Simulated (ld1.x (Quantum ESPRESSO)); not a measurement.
## Which change was made? (Pu, TM semilocal)

```json
{
  "Element": "plutonium",
  "Generator": "ld1.x (Quantum ESPRESSO) 7.5",
  "Type": "norm-conserving Troullier–Martins (semilocal form)",
  "Functional": "PBE",
  "Relativity": "scalar-relativistic",
  "Frozen core": "[Rn]",
  "Valence charge": "8",
  "Reference configuration": "5f6 6d0 7s2 7p0",
  "Partial waves": "7s (bound): rc 3.45 bohr; 6d (bound, empty): rc 2.60 bohr; 5f (bound): rc 1.55 bohr; 7p (bound, empty): rc 3.75 bohr",
  "Local potential": "the p channel",
  "Core correction": "Bessel-smoothed model core inside 1.30 bohr"
}
```

Cutoffs, loose and tight: the cutoffs (Ry, on a coarse ladder) from which the occupation-weighted sum of valence levels, in a spherical-Bessel basis at the reference potential, stays within 10 and 1 mRy of its value at 400 Ry. They do not see the model core or the augmentation charge, which bear on the density cutoff. Test errors are all-electron minus pseudo excitation energies from the reference, over the configurations 5f6 6d0 7s1 7p0; 5f6 6d0 7s0 7p0; 5f5 6d0 7s0 7p0; 5f6 6d0 7s1 7p1; 5f6 6d1 7s1 7p0; 5f6 6d0 7s0 7p1; 5f5 6d0 7s2 7p0; variants that change the core or the reference have their own tests.

The base gives: outcome: generated; cutoff, loose: 110 Ry; cutoff, tight: 140 Ry; bound ghosts: none; largest test error (meV): -772.

(1) After one change the result is: outcome: generated; cutoff, loose: 80 Ry; cutoff, tight: 90 Ry; bound ghosts: none; largest test error (meV): -1149. Which change was it?
A. all radii but the core radius scaled by about 1.37 (s 4.72, p 5.14, d 3.56, f 2.12 bohr)
B. type PAW, which also changes the form from semilocal to separable; waves now 7s (bound): rcut 3.00, rcutus 3.45 bohr; 7s channel at 4.2 Ry: rcut 3.00, rcutus 3.45 bohr; 7p (bound): rcut 3.25, rcutus 3.75 bohr; 7p channel at 0.85 Ry: rcut 3.25, rcutus 3.75 bohr; 6d (bound): rcut 2.25, rcutus 2.60 bohr; 6d channel at 1.55 Ry: rcut 2.25, rcutus 2.60 bohr; 5f (bound): rcut 1.35, rcutus 1.55 bohr; 5f channel at 4.35 Ry: rcut 1.35, rcutus 1.55 bohr; local potential all-electron potential smoothed inside 3.55 bohr (lloc = -1); augmentation BG, radius 1.20 bohr
C. core [Xe] 4f14 5d10, valence charge 16; reference 5f6 6s2 6p6 6d0 7s2 7p0; waves now 6s (bound): rc 1.95 bohr; 6p (bound): rc 2.55 bohr; 6d (bound): rc 3.35 bohr; 5f (bound): rc 1.60 bohr; local potential the f channel; core correction none

Answers

(1) A. The others give: core [Xe] 4f14 5d10, valence charge 16; reference 5f6 6s2 6p6 6d0 7s2 7p0; waves now 6s (bound): rc 1.95 bohr; 6p (bound): rc 2.55 bohr; 6d (bound): rc 3.35 bohr; 5f (bound): rc 1.60 bohr; local potential the f channel; core correction none → outcome: generated, misses its reference levels by 0.38 eV; cutoff, loose: 100 Ry; cutoff, tight: 120 Ry; bound ghosts: none; largest test error (meV): no test is counted, since the test run did not reproduce the reference configuration | type PAW, which also changes the form from semilocal to separable; waves now 7s (bound): rcut 3.00, rcutus 3.45 bohr; 7s channel at 4.2 Ry: rcut 3.00, rcutus 3.45 bohr; 7p (bound): rcut 3.25, rcutus 3.75 bohr; 7p channel at 0.85 Ry: rcut 3.25, rcutus 3.75 bohr; 6d (bound): rcut 2.25, rcutus 2.60 bohr; 6d channel at 1.55 Ry: rcut 2.25, rcutus 2.60 bohr; 5f (bound): rcut 1.35, rcutus 1.55 bohr; 5f channel at 4.35 Ry: rcut 1.35, rcutus 1.55 bohr; local potential all-electron potential smoothed inside 3.55 bohr (lloc = -1); augmentation BG, radius 1.20 bohr → outcome: failed: new_paw_hamiltonian: negative rho. In the semilocal form every listed channel keeps its own potential, so the choice of the local channel does not act on these tests. It acts once the file is put into the separable form.

Time and hardware: 4 timed runs behind this (1 unconverged or failed) lasted 0.47 to 7.3 s of wall time each, on one thread (processor not recorded).
